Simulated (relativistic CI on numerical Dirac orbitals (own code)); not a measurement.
Radial Dirac CI calculation of No VIII.

Command:

```sh
python run_levels.py task.json out
```

Input:

```
atom No  Z=102  charge=7  electrons=95
nucleus A=259  rms_radius_fm=5.8989
hamiltonian dirac-coulomb  breit=on  qed=on  c_scale=1
orbitals kli  potential=per-configuration
slater_scale 0.6
correlation none
mixing on
grid step=0.04 r_max=32.4
scf mixing=0.4 start=green max_iterations=30 tolerance=2e-08 node_fill=0.05
configurations
  [Rn] 5f9
  [Xe] 4f14 5d10 5f11 6p6
  [Xe] 4f14 5d10 5f10 6s 6p6
end
```

Output:

```
SCF 1: [Rn] 5f9
 iter      energy (Ha)   residual   last orbital (Ha)
    1    -36575.437729   4.98e+00     -8.38445
    2    -36711.062928   1.80e+00     -5.68713
    3    -36727.975001   3.64e-01     -4.55909
    4    -36728.708638   2.59e-01     -4.63501
    5    -36728.803892   1.33e-01     -4.53502
    6    -36728.914898   8.48e-03     -4.56638
    7    -36728.912059   5.87e-03     -4.56245
    8    -36728.913505   1.15e-03     -4.56576
    9    -36728.913852   2.18e-04     -4.56708
   10    -36728.913787   2.41e-06     -4.56694
   11    -36728.913787   1.92e-06     -4.56694
   12    -36728.913787   9.19e-08     -4.56694
   13    -36728.913787   2.41e-08     -4.56694
   14    -36728.913787   3.60e-10     -4.56694
SCF 2: [Xe] 4f14 5d10 5f11 6p6
 iter      energy (Ha)   residual   last orbital (Ha)
    1    -36562.756330   5.13e+00     -8.38445
    2    -36706.852596   1.79e+00     -5.58532
    3    -36723.440963   3.72e-01     -4.44924
    4    -36724.198989   2.99e-01     -4.53120
    5    -36724.269028   1.86e-01     -4.47303
    6    -36724.535773   6.76e-03     -4.50761
    7    -36724.533509   7.23e-03     -4.50638
    8    -36724.535105   2.08e-03     -4.50958
    9    -36724.535635   1.09e-04     -4.51182
   10    -36724.535604   1.28e-05     -4.51182
   11    -36724.535604   3.71e-06     -4.51185
   12    -36724.535604   4.12e-08     -4.51186
   13    -36724.535604   3.21e-08     -4.51186
   14    -36724.535604   2.98e-10     -4.51186
SCF 3: [Xe] 4f14 5d10 5f10 6s 6p6
 iter      energy (Ha)   residual   last orbital (Ha)
    1    -36569.181262   5.05e+00     -8.38445
    2    -36708.972719   1.79e+00     -5.63564
    3    -36725.737509   3.68e-01     -4.50286
    4    -36726.469847   2.84e-01     -4.57975
    5    -36726.562821   1.77e-01     -4.49401
    6    -36726.751997   8.93e-03     -4.53685
    7    -36726.749357   5.86e-03     -4.53385
    8    -36726.750725   1.29e-03     -4.53695
    9    -36726.751078   2.23e-04     -4.53854
   10    -36726.751014   3.88e-06     -4.53843
   11    -36726.751014   2.74e-06     -4.53843
   12    -36726.751014   9.13e-08     -4.53843
   13    -36726.751014   2.48e-08     -4.53843
   14    -36726.751014   2.88e-10     -4.53843
orbital energies (Ha): 5p3/2 -14.6917  5d3/2 -10.2296  5d5/2 -9.6234  6p1/2 -5.4025  6p3/2 -4.5669  5f5/2 -4.5700  5f7/2 -4.4627  6s -6.4211
configuration averages (Ha): Dirac-Coulomb, Breit, QED
  5f9 6s2                     -36728.913787   55.244730   39.660086
  5f11                        -36724.535604   55.218006   39.637379
  5f10 6s                     -36726.751014   55.231196   39.648611
levels: no., configuration, term, J, E (cm-1), weight
   1 5f9 6s2                6H*  15/2             0.0  0.44
   2 5f9 6s2                4F*  9/2           6302.5  0.40
   3 5f9 6s2                4G*  11/2          7943.6  0.40
   4 5f9 6s2                4D*  3/2          11493.0  0.28
   5 5f9 6s2                6H*  13/2         16667.7  0.67
   6 5f9 6s2                2D*  5/2          18236.5  0.25
   7 5f9 6s2                2F*  7/2          19210.3  0.26
   8 5f9 6s2                6H*  15/2         20509.4  0.34
   9 5f9 6s2                6F*  11/2         20846.6  0.43
  10 5f9 6s2                6F*  9/2          22282.8  0.28
  11 5f9 6s2                4F*  7/2          22297.8  0.30
  12 5f9 6s2                4D*  1/2          25545.1  0.50
  13 5f9 6s2                6F*  5/2          26106.3  0.38
  14 5f9 6s2                4K*  17/2         26129.9  0.47
lowest total energy -36634.315153 Ha
end: converged
```

Against the reference input this run has: Slater scale 0.6, iteration limit 30, grid step 0.04. The reference run ends at -36634.397984 Ha with Breit and QED terms.
